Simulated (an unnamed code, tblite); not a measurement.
Cost and result up the ladder for cis-TiMe2(acac)2 (C₁₂H₂₀O₄Ti) (37 atoms). The state is a singlet with charge 0. Geometry: PBE-D4/def2-SVP.

```xyz
37

Ti    0.531    0.935   -0.809
C    -0.343    2.812   -0.434
H     0.454    3.557   -0.647
H    -0.711    2.939    0.601
H    -1.181    2.934   -1.154
C     1.956    1.471   -2.244
H     2.760    2.092   -1.797
H     1.465    2.041   -3.063
H     2.404    0.550   -2.675
O    -1.110    0.365    0.656
C    -2.118   -0.354    0.443
C    -3.026   -0.672    1.615
C    -2.478   -0.871   -0.852
C    -1.797   -0.551   -2.022
C    -2.250   -1.051   -3.368
O    -0.734    0.203   -2.047
H    -3.400   -1.714    1.576
H    -2.486   -0.494    2.563
H    -3.913   -0.004    1.588
H    -3.375   -1.501   -0.930
H    -3.159   -1.677   -3.305
H    -1.432   -1.635   -3.838
H    -2.445   -0.188   -4.037
O     1.645    1.339    0.808
C     1.957    0.662    1.853
C     2.567    1.447    2.986
C     1.794   -0.737    1.945
C     1.386   -1.501    0.830
C     1.441   -3.008    0.861
O     0.983   -0.976   -0.266
H     2.869    0.810    3.836
H     3.446    2.010    2.611
H     1.834    2.203    3.335
H     2.118   -1.252    2.858
H     1.749   -3.405    1.846
H     2.152   -3.365    0.088
H     0.446   -3.415    0.588
```

The unnamed code on 2 threads of AMD EPYC 7R13 on a shared host and a share (18 GiB) of an NVIDIA H100 80GB HBM3; xTB runs through tblite. Times are rough, summed over both states, and most runs start from the orbitals of an earlier one. PBE0-D4/def2-TZVP serves as the yardstick here, not as an exact answer. The other state is a doublet.

The xTB rows come from tblite. Single mean-field runs in def2-TZVP are fitted with def2-universal-jkfit. HOMO above LUMO, or a gap near zero within one spin, warns that the state may not be the lowest or that an electron is smeared out.

Raw xTB energies of ions are shifted by several eV.

| level | functions | wall time |
| --- | --- | --- |
| GFN2-xTB | 93 | – |
| GFN1-xTB | 113 | – |
| PBE-D4/def2-TZVP (with forces) | 661 | 13 s |
| PBE0-D4/def2-TZVP | 661 | 13 s |
| r2SCANh-D4/def2-TZVP | 661 | 20 s |

Question: Estimate what each level gives for the vertical IE (eV).

Answer: 
| level | vertical IE (eV) | difference from PBE0-D4/def2-TZVP (eV) | remarks |
| --- | --- | --- | --- |
| GFN2-xTB | 11.07 | 3.22 | – |
| GFN1-xTB | 12.53 | 4.69 | – |
| PBE-D4/def2-TZVP (with forces) | 7.37 | -0.47 | gap within one spin near zero (+1 doublet) |
| PBE0-D4/def2-TZVP | 7.84 | 0.00 | – |
| r2SCANh-D4/def2-TZVP | 7.68 | -0.16 | – |
